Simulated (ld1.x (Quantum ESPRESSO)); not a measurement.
## Reading a pseudo-wave (At (Z = 85))

Columns: radius, all-electron u(r) and pseudo u(r) of the 6p shell (level -7.16 eV) of astatine in the configuration [Xe] 4f14 5d10 6s1.5 6p5.5; LDA (PZ), scalar-relativistic, TM scheme, ld1.x (Quantum ESPRESSO) 7.5.

```csv
r (bohr),all-electron,pseudo
0.109,-0.1462,0.0036
0.218,0.0928,0.0141
0.327,0.2100,0.0311
0.436,0.0197,0.0539
0.545,-0.2043,0.0817
0.654,-0.3255,0.1136
0.763,-0.3296,0.1490
0.872,-0.2482,0.1879
0.981,-0.1195,0.2307
1.090,0.0268,0.2782
1.199,0.1709,0.3313
1.308,0.3017,0.3903
1.417,0.4137,0.4540
1.526,0.5053,0.5189
1.635,0.5769,0.5797
1.744,0.6302,0.6304
1.853,0.6673,0.6673
1.962,0.6905,0.6905
2.071,0.7022,0.7022
2.180,0.7043,0.7043
2.289,0.6987,0.6987
2.398,0.6870,0.6870
2.507,0.6705,0.6705
2.616,0.6504,0.6504
2.725,0.6276,0.6276
2.834,0.6029,0.6029
```

Q: How many radial nodes do the two functions have?

A: The all-electron 6p function has n − l − 1 = 4 (the table is too coarse to show those close to the nucleus); the pseudo-wave has 0, since the states of the same l below it are removed with the core.

Q: At about which radius was the pseudo-wave matched?

A: 1.90 bohr. The columns agree to 0.0005 from 1.74 bohr on; several derivatives are matched, so the curves merge somewhat inside the radius.

Q: Where does each function peak?

A: Outermost all-electron maximum near 2.18 bohr, pseudo maximum near 2.18 bohr (to the table’s step).

Q: Is the pseudo-wave norm-conserving?

A: Yes: the TM scheme keeps the norm inside the radius equal to the all-electron one, which fixes the energy derivative of the logarithmic derivative at the level.

The run behind this took 1.8 s on one thread (processor not recorded).
